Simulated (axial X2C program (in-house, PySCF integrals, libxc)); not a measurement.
**What spin–orbit coupling does to RgH**

All values were computed with an in-house relativistic program for diatomic molecules. Spin-free means the one-electron spin-free X2C Hamiltonian; two-component (2c) means X2C with spin–orbit coupling and atomic mean-field two-electron Coulomb and Gaunt terms, so the difference of the two also holds small scalar two-electron terms. Basis: Rg dyall-cv3z [14s16p12d8f4g], H dyall-v3z [6s2p1d] (cores contracted in-house); Gaussian nuclei, density fitting, unrestricted open shells. Masses: Rg 282 u (mass number), H 1.008 u.

Spin-free state: M_S = 0, Λ = 0 (closed shell); fragments Rg + H.

```csv
level,Re (Å),ωe (cm⁻¹),De (eV),μ (D)
PBE0,1.521,2760.5,3.398,-0.10
HF,1.514,2833.3,2.045,-0.55
MP2,1.507,2853.7,3.622,n/a
CCSD,1.517,2777.3,3.498,n/a
CCSD(T),1.520,2750.1,3.589,n/a
B97-3,1.519,2760.1,3.328,-0.12
```

Correlated methods: 12 electrons correlated (number of frozen shells: Rg 6 s, 5 p, 3 d, 2 f; H none), 246 virtual spin orbitals or spinors in MP2, 108 natural virtuals in coupled cluster.

Dipoles are positive if H is the positive end.

Two-component determinant lowest at the distance of the search:

Ω = 0 (closed shell); fragments Rg + H.

```
  level  Re (Å)  ωe (cm⁻¹)  De (eV)  μ (D)
   PBE0   1.529     2674.0    2.751  -0.01
     HF   1.521     2760.1    1.514  -0.32
    MP2   1.507     2833.3    2.851    n/a
   CCSD   1.522     2710.1    2.813    n/a
CCSD(T)   1.525     2687.8    2.890    n/a
  B97-3   1.528     2672.9    2.686  -0.03
```

Task: From the two tables, how do the constants change at the CCSD(T) level (2c against spin-free)?

Result: At the CCSD(T) level Re goes up by 0.005 Å and ωe falls by 62.3 cm⁻¹; De changes by -0.699 eV.

One determinant describes the state; a PBE0 search over occupations chose it and may have missed a lower one. Closed shells are restricted here (equal orbitals for both partners); the stretched side of such a curve lies too high. De is counted from the lowest determinant-based energies of the atoms at the same level, without counterpoise correction. CCSD and (T) use frozen natural virtuals with an MP2 correction for the truncation; (T) itself is uncorrected, so its De runs slightly low. The functionals have no current-density term, which raises determinants with orbital currents, atoms included.

Time and hardware: 10 timed runs behind this (inputs of 2 atoms) needed 3.2 to 81 s of wall time each (median 6.6 s), on one thread of Intel Xeon at 2.3 GHz. The hosts were shared with other jobs, which can slow a run.
